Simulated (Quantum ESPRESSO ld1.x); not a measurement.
Input file for ld1.x (Quantum ESPRESSO 7.5):

```
 &input
    atom='Rn',
    iswitch=1,
    rel=1,
    lsd=1,
    dft='PZ',
    config='[Hg] 6p3 7s0 5f0 6d0 7p0',
    verbosity='high',
    prefix='ld1',
    max_out_wfc=37,
    file_charge='ld1.rho',
 /
```

Command: `OMP_NUM_THREADS=1 ld1.x < ld1.in > ld1.out`

Standard output:

```
     Program LD1 v.7.5 starts

     --------------------------- All-electron run ----------------------------

     scalar relativistic calculation

     atomic number is 86.00
     dft =PZ   lsd =1 sic =0 latt =0  beta=0.20 tr2=1.0E-14
     Exchange-correlation= PZ
                           (   1   1   0   0   0   0   0)
     mesh =2133 r(mesh) =  99.64887 a.u. xmin = -8.00 dx = 0.00800
     1 Ry =  13.60569312 eV, c = 137.03599908

     n l     nl                  e(Ry)          e(Ha)          e(eV)
     1 0     1S 1( 1.00)   -7247.645435351   -3623.822717676 -98609.2396577
     2 0     2S 1( 1.00)   -1321.760423771    -660.880211885 -17983.4667079
     2 1     2P 1( 3.00)   -1121.109827801    -560.554913900 -15253.4762742
     3 0     3S 1( 1.00)    -325.890197671    -162.945098836  -4433.9620213
     3 1     3P 1( 3.00)    -269.186258222    -134.593129111  -3662.4656223
     4 0     4S 1( 1.00)     -79.399329645     -39.699664823  -1080.2829133
     4 1     4P 1( 3.00)     -60.837429275     -30.418714637   -827.7353931
     3 2     3D 1( 5.00)    -214.897191996    -107.448595998  -2923.8252473
     5 0     5S 1( 1.00)     -17.147085038      -8.573542519   -233.2979770
     5 1     5P 1( 3.00)     -11.705111311      -5.852555656   -159.2561525
     4 2     4D 1( 5.00)     -40.478455475     -20.239227737   -550.7374433
     6 0     6S 1( 1.00)      -3.827185783      -1.913592892    -52.0715153
     5 2     5D 1( 5.00)      -5.708512045      -2.854256022    -77.6682631
     4 3     4F 1( 7.00)     -18.272143598      -9.136071799   -248.6051785
     6 1     6P 1( 3.00)      -2.624999040      -1.312499520    -35.7149314
     7 0     7S 1( 0.00)      -1.373314227      -0.686657113    -18.6848919
     5 3     5F 1( 0.00)      -1.144040972      -0.572020486    -15.5654704
     6 2     6D 1( 0.00)      -1.407749638      -0.703874819    -19.1534096
     7 1     7P 1( 0.00)      -1.019902333      -0.509951167    -13.8764782
     1 0     1S 2( 1.00)   -7247.638866015   -3623.819433007 -98609.1502773
     2 0     2S 2( 1.00)   -1321.757071663    -660.878535832 -17983.4211002
     2 1     2P 2( 3.00)   -1121.104998916    -560.552499458 -15253.4105739
     3 0     3S 2( 1.00)    -325.886096571    -162.943048286  -4433.9062230
     3 1     3P 2( 3.00)    -269.181778910    -134.590889455  -3662.4046782
     4 0     4S 2( 1.00)     -79.392941213     -39.696470607  -1080.1959943
     4 1     4P 2( 3.00)     -60.830541529     -30.415270764   -827.6416805
     3 2     3D 2( 5.00)    -214.893033564    -107.446516782  -2923.7686689
     5 0     5S 2( 1.00)     -17.130124503      -8.565062251   -233.0672171
     5 1     5P 2( 3.00)     -11.685714001      -5.842857001   -158.9922386
     4 2     4D 2( 5.00)     -40.470931770     -20.235465885   -550.6350781
     6 0     6S 2( 1.00)      -3.692424547      -1.846212273    -50.2379953
     5 2     5D 2( 5.00)      -5.671247612      -2.835623806    -77.1612546
     4 3     4F 2( 7.00)     -18.264085463      -9.132042732   -248.4955420
     6 1     6P 2( 0.00)      -2.472583238      -1.236291619    -33.6412088
     7 0     7S 2( 0.00)      -1.307771660      -0.653885830    -17.7931399
     5 3     5F 2( 0.00)      -1.025522711      -0.512761355    -13.9529473
     6 2     6D 2( 0.00)      -1.291293761      -0.645646881    -17.5689466
     7 1     7P 2( 0.00)      -0.980496159      -0.490248079    -13.3403298

     final scf error:  4.1E-15 reached in  26 iterations

     Etot =  -47084.262140 Ry,  -23542.131070 Ha, -640614.021595 eV
     Total magnetization:    3.00 Bohr mag.

     Ekin =   54024.681220 Ry,   27012.340610 Ha,  735043.233752 eV
     Encl = -118004.589268 Ry,  -59002.294634 Ha,-1605534.228690 eV
     Eh   =   17708.502986 Ry,    8854.251493 Ha,  240936.457301 eV
     Exc  =    -812.857078 Ry,    -406.428539 Ha,  -11059.483958 eV

     normalization and overlap integrals

     s(1S/1S) =  1.000000  <r> =   0.0150  <r2> =    0.0003  r(max) =   0.0091
     s(1S/2S) = -0.045815
     s(1S/3S) = -0.020082
     s(1S/4S) = -0.010088
     s(1S/5S) = -0.004846
     s(1S/6S) = -0.002022
     s(1S/7S) = -0.001011
     s(2S/2S) =  1.000000  <r> =   0.0633  <r2> =    0.0048  r(max) =   0.0536
     s(2S/3S) = -0.013078
     s(2S/4S) = -0.006251
     s(2S/5S) = -0.002969
     s(2S/6S) = -0.001236
     s(2S/7S) = -0.000618
     s(2P/2P) =  1.000000  <r> =   0.0580  <r2> =    0.0041  r(max) =   0.0449
     s(2P/3P) = -0.010040
     s(2P/4P) = -0.004561
     s(2P/5P) = -0.002044
     s(2P/6P) = -0.000783
     s(2P/7P) = -0.000405
     s(3S/3S) =  1.000000  <r> =   0.1632  <r2> =    0.0305  r(max) =   0.1504
     s(3S/4S) = -0.004607
     s(3S/5S) = -0.002107
     s(3S/6S) = -0.000871
     s(3S/7S) = -0.000434
     s(3P/3P) =  1.000000  <r> =   0.1660  <r2> =    0.0320  r(max) =   0.1516
     s(3P/4P) = -0.003825
     s(3P/5P) = -0.001651
     s(3P/6P) = -0.000628
     s(3P/7P) = -0.000324
     s(4S/4S) =  1.000000  <r> =   0.3568  <r2> =    0.1436  r(max) =   0.3374
     s(4S/5S) = -0.001515
     s(4S/6S) = -0.000612
     s(4S/7S) = -0.000304
     s(4P/4P) =  1.000000  <r> =   0.3819  <r2> =    0.1657  r(max) =   0.3569
     s(4P/5P) = -0.001210
     s(4P/6P) = -0.000451
     s(4P/7P) = -0.000232
     s(3D/3D) =  1.000000  <r> =   0.1506  <r2> =    0.0265  r(max) =   0.1241
     s(3D/4D) = -0.002808
     s(3D/5D) = -0.001023
     s(3D/6D) = -0.000345
     s(5S/5S) =  1.000000  <r> =   0.7678  <r2> =    0.6596  r(max) =   0.7158
     s(5S/6S) = -0.000385
     s(5S/7S) = -0.000189
     s(5P/5P) =  1.000000  <r> =   0.8700  <r2> =    0.8511  r(max) =   0.8006
     s(5P/6P) = -0.000274
     s(5P/7P) = -0.000139
     s(4D/4D) =  1.000000  <r> =   0.3990  <r2> =    0.1834  r(max) =   0.3626
     s(4D/5D) = -0.000830
     s(4D/6D) = -0.000276
     s(6S/6S) =  1.000000  <r> =   1.7759  <r2> =    3.5155  r(max) =   1.6187
     s(6S/7S) = -0.000096
     s(5D/5D) =  1.000000  <r> =   1.0729  <r2> =    1.3157  r(max) =   0.9321
     s(5D/6D) = -0.000153
     s(4F/4F) =  1.000000  <r> =   0.4072  <r2> =    0.1963  r(max) =   0.3191
     s(4F/5F) = -0.000252
     s(6P/6P) =  1.000000  <r> =   2.1517  <r2> =    5.1680  r(max) =   1.9458
     s(6P/7P) = -0.000066
     s(7S/7S) =  1.000000  <r> =   3.7170  <r2> =   15.3498  r(max) =   3.5454
     s(5F/5F) =  1.000000  <r> =   2.3763  <r2> =    6.8044  r(max) =   1.8106
     s(6D/6D) =  1.000000  <r> =   3.0091  <r2> =   10.1498  r(max) =   2.7011
     s(7P/7P) =  1.000000  <r> =   4.4969  <r2> =   22.5353  r(max) =   4.2959
     s(1S/1S) =  1.000000  <r> =   0.0150  <r2> =    0.0003  r(max) =   0.0091
     s(1S/2S) = -0.045815
     s(1S/3S) = -0.020082
     s(1S/4S) = -0.010088
     s(1S/5S) = -0.004846
     s(1S/6S) = -0.002053
     s(1S/7S) = -0.000959
     s(2S/2S) =  1.000000  <r> =   0.0633  <r2> =    0.0048  r(max) =   0.0536
     s(2S/3S) = -0.013078
     s(2S/4S) = -0.006251
     s(2S/5S) = -0.002970
     s(2S/6S) = -0.001255
     s(2S/7S) = -0.000586
     s(2P/2P) =  1.000000  <r> =   0.0580  <r2> =    0.0041  r(max) =   0.0449
     s(2P/3P) = -0.010040
     s(2P/4P) = -0.004561
     s(2P/5P) = -0.002045
     s(2P/6P) = -0.000786
     s(2P/7P) = -0.000388
     s(3S/3S) =  1.000000  <r> =   0.1632  <r2> =    0.0305  r(max) =   0.1504
     s(3S/4S) = -0.004607
     s(3S/5S) = -0.002107
     s(3S/6S) = -0.000884
     s(3S/7S) = -0.000412
     s(3P/3P) =  1.000000  <r> =   0.1660  <r2> =    0.0320  r(max) =   0.1516
     s(3P/4P) = -0.003825
     s(3P/5P) = -0.001652
     s(3P/6P) = -0.000631
     s(3P/7P) = -0.000311
     s(4S/4S) =  1.000000  <r> =   0.3568  <r2> =    0.1436  r(max) =   0.3374
     s(4S/5S) = -0.001515
     s(4S/6S) = -0.000622
     s(4S/7S) = -0.000289
     s(4P/4P) =  1.000000  <r> =   0.3819  <r2> =    0.1656  r(max) =   0.3569
     s(4P/5P) = -0.001211
     s(4P/6P) = -0.000453
     s(4P/7P) = -0.000223
     s(3D/3D) =  1.000000  <r> =   0.1506  <r2> =    0.0265  r(max) =   0.1241
     s(3D/4D) = -0.002809
     s(3D/5D) = -0.001028
     s(3D/6D) = -0.000322
     s(5S/5S) =  1.000000  <r> =   0.7676  <r2> =    0.6592  r(max) =   0.7216
     s(5S/6S) = -0.000390
     s(5S/7S) = -0.000179
     s(5P/5P) =  1.000000  <r> =   0.8691  <r2> =    0.8490  r(max) =   0.8006
     s(5P/6P) = -0.000275
     s(5P/7P) = -0.000134
     s(4D/4D) =  1.000000  <r> =   0.3989  <r2> =    0.1834  r(max) =   0.3626
     s(4D/5D) = -0.000834
     s(4D/6D) = -0.000258
     s(6S/6S) =  1.000000  <r> =   1.7641  <r2> =    3.4746  r(max) =   1.6058
     s(6S/7S) = -0.000093
     s(5D/5D) =  1.000000  <r> =   1.0665  <r2> =    1.2983  r(max) =   0.9321
     s(5D/6D) = -0.000144
     s(4F/4F) =  1.000000  <r> =   0.4071  <r2> =    0.1962  r(max) =   0.3191
     s(4F/5F) = -0.000254
     s(6P/6P) =  1.000000  <r> =   2.1591  <r2> =    5.2217  r(max) =   1.9303
     s(6P/7P) = -0.000064
     s(7S/7S) =  1.000000  <r> =   3.8323  <r2> =   16.2884  r(max) =   3.6315
     s(5F/5F) =  1.000000  <r> =   2.4555  <r2> =    7.4027  r(max) =   1.7396
     s(6D/6D) =  1.000000  <r> =   3.1355  <r2> =   11.0525  r(max) =   2.7667
     s(7P/7P) =  1.000000  <r> =   4.6415  <r2> =   23.9768  r(max) =   4.4356

     ------------------------ End of All-electron run ------------------------
```

Run on one thread of a shared host, so times are rough (Intel(R) Xeon(R) Processor @ 2.60GHz): 0.84 s of CPU time, 1.9 s wall, 26 iterations on 2133 mesh points.
